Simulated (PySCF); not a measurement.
All of these have the formula C4H9FGe. Level of theory: TDDFT B3LYP/def2-SVPD, vertical, gas phase, core orbitals frozen in the response (PySCF 2.14.0, density-fitted response routines). Geometries: PBE0-D3(BJ)/def2-SVP; one conformer of each isolated species. Triplets are in the Tamm–Dancoff approximation. 'Strongest' means the level of largest summed f among the lowest 10 singlets; it needn't be the same kind of state in each. Relativistic effects are left out although some hold elements past zinc.

Task: Rank by computed energy of the strongest computed level, lowest first.
A. `[CH3][Ge@H]1[CH2][C@H](F)[CH2]1`
B. `C[C@@H]1[GeH2][CH2][C@H]1F`
C. `[CH3][Ge@H]1[CH2][C@@H](F)[CH2]1`
D. `F[C@H]1C[CH2][GeH2][CH2]1`

Result: C (7.23 eV), B (7.37 eV), A (7.80 eV), D (7.93 eV).

```tsv
SMILES	strongest (eV)	α (au)	gap (eV)	T1 (eV)	first f ≥ 0.01 (nm)	S1 mainly
[CH3][Ge@H]1[CH2][C@@H](F)[CH2]1	7.23	78.9	7.91	6.39	175	H→L (96%)
C[C@@H]1[GeH2][CH2][C@H]1F	7.37	79.4	7.42	5.87	190	H→L (74%)
[CH3][Ge@H]1[CH2][C@H](F)[CH2]1	7.80	79.0	7.89	6.45	175	H→L+1 (90%)
F[C@H]1C[CH2][GeH2][CH2]1	7.93	77.7	7.99	6.85	166	H→L (99%)
```

H and L stand for HOMO and LUMO.

Without π bonds the low states are Rydberg-like; a valence basis with one diffuse set may place them up to an eV too high.

Cost: 4 timed runs behind this (TDDFT B3LYP/def2-SVPD; inputs of 15 atoms) took 2.6 to 6.6 min of wall time each, on one thread of various Arm Neoverse processors. The hosts were shared, so the times are rough.
